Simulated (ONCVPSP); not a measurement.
# How hard is this U (Z = 92) ONCV potential?

uranium (U), optimised norm-conserving Vanderbilt (ONCV), made with ONCVPSP 4.0.1 (PBE, scalar-relativistic). Core [Xe] 4f14 5d10, reference 5f3 6s2 6p6 6d1 7s1 (charge +1). Waves: 6s+7s: rc 2.05 bohr, ncon 4, nbas 8, qcut 5.6 1/bohr, 2 projectors; 6p: rc 2.70 bohr, ncon 3, nbas 6, qcut 4.2 1/bohr, 1 projector; 6d: rc 2.95 bohr, ncon 4, nbas 9, qcut 3 1/bohr, 2 projectors, debl 3.3 Ha; 5f: rc 1.70 bohr, ncon 4, nbas 9, qcut 8.5 1/bohr, 3 projectors, debl 2.6 Ha. Local part: polynomial inside 1.05 bohr (lpopt 5, dvloc0 -1 Ha). Core correction: none.

For each optimised wave give the share of its norm inside rc, the residual kinetic energy above qcut (Ha) and the cutoffs (Ha) for errors of 10, 1, 0.1 and 0.01 mHa per electron.

```csv
wave,norm inside rc,residual KE,10 mHa,1 mHa,0.1 mHa,0.01 mHa
6s,0.890,1.8e-05,9.7,12.2,14.1,20.1
7s,0.062,1.2e-05,8.3,11.4,13.8,17.1
6p,0.918,4.0e-06,3.6,4.7,5.5,7.2
6d,0.569,1.0e-03,3.3,4.5,13.9,33.2
d projector 2,0.191,2.9e-01,6.0,9.7,35.2,43.4
5f,0.710,1.6e-04,28.1,32.8,43.4,116.7
f projector 2,0.098,5.6e-04,29.1,34.9,66.3,139.9
f projector 3,0.112,2.8e-03,32.9,39.1,71.2,121.1
```

The occupied waves need 33 Ha and 43 Ha for 1 and 0.1 mHa. Note: ghosts flagged at negative energy: s at -434.1 eV, p at -181.5 eV; GHOST(+) flagged for d at 40.3 eV, s at 159.7 eV. A true bound ghost makes a file unfit for plane-wave use.

The ONCVPSP run behind this took 5.8 s on one thread (processor not recorded).
